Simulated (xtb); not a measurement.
The aim was a calculation of C$_{6}$H$_{5}$, doublet, geometry from GFN2-xTB, atoms displaced at random by about 0.06 Å a coordinate with xtb with GFN2-xTB.

Input for xtb:
```
$ xtb mol.xyz --gfn 2 --chrg 0 --uhf 1 --opt --alpb acetonirtile --json

# file mol.xyz
11

C      0.03335556     1.47354650     0.05427943
C      1.26152021     0.79970526     0.26019147
C      1.18176623    -0.66880463    -0.06862241
C     -0.12141630    -1.29508962    -0.03752564
C     -1.23571214    -0.55496068     0.06473872
C     -1.15800513     0.83103492     0.05502299
H      2.21049852     1.29736762     0.06658073
H      2.13891370    -1.07346215     0.05550608
H      0.09127435    -2.40056084    -0.01376141
H     -2.24376607    -1.15908208    -0.08293402
H     -2.16194513     1.34582948    -0.01966125
```

The log (banner, timings and long lists left out):

```
   ID    Z sym.   atoms
    1    6 C      1-6
    2    1 H      7-11

           -------------------------------------------------
          |                Calculation Setup                |
           -------------------------------------------------

########################################################################
[ERROR] Program stopped due to fatal error
-2- Could not setup defaults
-1- solv_model_loadInternalParam: solvent: 'acetonirtile' is not parametrized
########################################################################
```

### Question
Why isn't this the intended calculation, and what should change?

### Answer
The solvent name is misspelt. The program stops before any SCF cycle: `-1- solv_model_loadInternalParam: solvent: 'acetonirtile' is not parametrized`. Mend: a solvent from the ALPB list, or none as in the mended run.
```diff
-$ xtb mol.xyz --gfn 2 --chrg 0 --uhf 1 --opt --alpb acetonirtile --json
+$ xtb mol.xyz --gfn 2 --chrg 0 --uhf 1 --opt --json
```
The mended run converges to -15.27119 Eh.
